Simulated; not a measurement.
The antimony ion Sb32+, 19 electrons, occupied as [Ne] 3s2 3p5.75 3d1 4s0.25 (fractional occupations, a model configuration).

Calculated with a radial shooting solver on a logarithmic mesh with Libxc functionals: scalar-relativistic Kohn-Sham, Wu-Cohen GGA, spin-polarised, spherical densities, finite nucleus; open shells are filled with parallel spins first (spin-orbit coupling, left out, can overturn this in heavy ions); Fermi nuclear charge, rms radius 4.6802 fm.

Energy parts (eV):
part                       energy
total                 -155760.382
kinetic                163806.740
electron-nucleus      -343653.233
Hartree                 27199.821
exchange-correlation    -3113.711

Orbitals (lengths in bohr, moments of r in powers of bohr; r(max) is where P^2 peaks):
orbital  occ.  eigenvalue (eV)  <1/r>     <r^2>   r(max)      <r>
1s up       1        -31929.22  54.31  0.001094  0.01835  0.02843
1s down     1        -31928.44  54.31  0.001094  0.01835  0.02843
2s up       1        -6206.571  12.52   0.01740   0.1033   0.1216
2s down     1        -6202.245  12.52   0.01739   0.1033   0.1216
2p up       3        -5746.877  12.00   0.01370  0.08274   0.1061
2p down     3        -5743.312  12.00   0.01369  0.08272   0.1061
3s up       1        -2250.061  4.897    0.1047   0.2844   0.3034
3s down     1        -2244.166  4.890    0.1049   0.2845   0.3037
3p up       3        -2103.514  4.710    0.1009   0.2747   0.2957
3p down  2.75        -2097.448  4.704    0.1011   0.2749   0.2960
3d up       1        -1914.489  4.505   0.08018   0.2207   0.2631
3d down     0        -1907.636  4.502   0.08035   0.2209   0.2634
4s up    0.25        -1136.310  2.509    0.3853   0.5843   0.5856
4s down     0        -1132.751  2.509    0.3850   0.5850   0.5855
4p up       0        -1077.459  2.426    0.3912   0.5870   0.5880
4p down     0        -1073.835  2.426    0.3908   0.5878   0.5878
4d up       0        -1002.298  2.328    0.3713   0.5635   0.5698
4d down     0        -998.6231  2.330    0.3710   0.5646   0.5696
4f up       0        -939.1758  2.220    0.2933   0.4500   0.5118
4f down     0        -935.1682  2.217    0.2939   0.4507   0.5124
5s up       0        -686.7114  1.535     1.029    1.003   0.9588

The highest occupied level is 4s up at -1136.3 eV. The configuration is held as typed, so some empty levels lie below it. The electron density at the nucleus is 2.156e+05 e/bohr^3 (large components only).

The run behind this took 0.15 s on one thread (processor not recorded).
